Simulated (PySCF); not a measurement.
# A survey of $^{31}$P NMR shifts

Calculated, not measured (PySCF): GFN2-xTB structure, shieldings: GIAO PBE0/pcSseg-1. Gas phase, non-relativistic, one conformer, averaged over atoms made equivalent by symmetry, fast rotation or ring inversion.

Shieldings were converted by a linear fit to measured shifts: $^{31}$P: δ = 270.09 − 0.828σ (rms 18.1 ppm, 64 shifts vs H3PO4, solution or neat liquid). Occasional misses reach two or three times the rms, and more in compound classes unlike the fitted ones.

Question: Give the $^{31}$P shifts of `C=C(C)[Si@@H]1CC[Si@@H](P)N1`, `C=C(C)[Si@@H](P)/C=C\[SiH2]N`.

Answer: 
```csv
compound,environment,δ (ppm)
C=C(C)[Si@@H]1CC[Si@@H](P)N1,"phosphorus bonded to Si, 2 H",-235.3
C=C(C)[Si@@H](P)/C=C\[SiH2]N,"phosphorus bonded to Si, 2 H",-239.4
```

Question: Order these by $^{31}$P shift, lowest first.
A. CCc1csc(Cl)p1
B. N[Si@]1(P)CCC2(CC2)[SiH2]1
C. [SiH3][C@@H]1CC[P@H]1=S
D. CSC/P=C\[SiH3]

Answer: B (-240.0 ppm, phosphorus bonded to Si, 2 H), C (14.4 ppm, phosphorus bonded to 2 C, S, H, in a 4-membered ring), A (196.9 ppm, phosphorus bonded to 2 C, in a 5-membered ring), D (367.8 ppm, phosphorus bonded to 2 C).

Timing: 6 timed runs behind this (PBE0/pcSseg-1 NMR shielding; inputs of 14 to 23 atoms) took 58 s to 1.8 min of wall time each (median 72 s), on one thread of Arm Neoverse V1 or Intel Xeon 6975P-C (where recorded). Some hosts were shared with other jobs.
